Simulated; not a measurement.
Two structures of CH6OSSi, singlet, reached by relaxing down either side of one saddle point (PBE0-D4/def2-TZVP). Energies are electronic, without zero-point energy. Basis: def2-TZVPP and def2-QZVPP; cores frozen in the correlated methods. Extrapolation: Hartree–Fock as exp(−7.88 √X), correlation as X^−2.97. First:

```csv
atom,x (Å),y (Å),z (Å)
Si1,0.1265,1.1612,0.2108
S2,2.2035,0.6729,0.2800
O3,-0.8573,-0.1342,0.3802
C4,-0.8421,-1.2457,-0.4892
H5,0.1333,-1.7424,-0.4797
H6,-0.2487,2.0711,1.3131
H7,-0.0268,1.7905,-1.1265
H8,2.1882,0.3275,1.5789
H9,-1.6015,-1.9511,-0.1494
H10,-1.0749,-0.9496,-1.5183
```

Second:

| atom | x (Å) | y (Å) | z (Å) |
| --- | --- | --- | --- |
| Si1 | -0.6117 | 0.8781 | -0.0689 |
| S2 | 2.4393 | 0.3458 | 0.5075 |
| O3 | -2.1640 | 0.3656 | -0.4096 |
| C4 | -1.2601 | -0.7891 | -0.2993 |
| H5 | 2.5087 | -0.5148 | -0.5196 |
| H6 | -0.4420 | 1.4830 | 1.2685 |
| H7 | 0.0425 | 1.6302 | -1.1596 |
| H8 | 2.1308 | -0.6289 | 1.3764 |
| H9 | -1.4992 | -1.4387 | 0.5418 |
| H10 | -1.1444 | -1.3309 | -1.2372 |

(1) Which bonds change from the first to the second?

(2) Give the saddle point's structure and its height above each. (Judge from chemistry; the value comes from the calculation.)

T1 diagnostic: at most 0.014.

## Answers

(1) CH₆OSSi ([CH3][O][SiH2][SH]) → CH₄OSi ([CH2]1[O][SiH2]1) + H₂S; bonds formed: Si1–C4, S2–H5; bonds broken: Si1–S2, C4–H5.

(2) By the calculation: 81.47 kcal/mol above the first and 23.31 kcal/mol above the second (CCSD(T) at an estimated basis limit (MP2 extrapolated from triple and quadruple zeta, plus CCSD(T) − MP2 in triple zeta)).
Si1  (-0.288, 0.930, -0.002)
S2  (2.144, 0.130, 0.143)
O3  (-1.784, 0.247, -0.237)
C4  (-0.854, -0.865, -0.379)
H5  (0.706, -0.560, -0.169)
H6  (-0.212, 1.483, 1.361)
H7  (0.086, 1.772, -1.151)
H8  (2.044, -0.221, 1.435)
H9  (-0.995, -1.630, 0.386)
H10  (-0.846, -1.284, -1.387)
(Å)

Labels in which every atom is bracketed show which atoms are joined, not bond orders.

For scale, one of the runs: CCSD(T)/def2-TZVPP, 230 basis functions, launched by `dft run in.yaml --threads 4 --pin off --events-out ev --progress --plain --max-ram 9574MiB`. The run took 57 s on 4 CPU threads of an Arm Neoverse V2 (shared host), with 3.7 GiB of host memory at its peak.
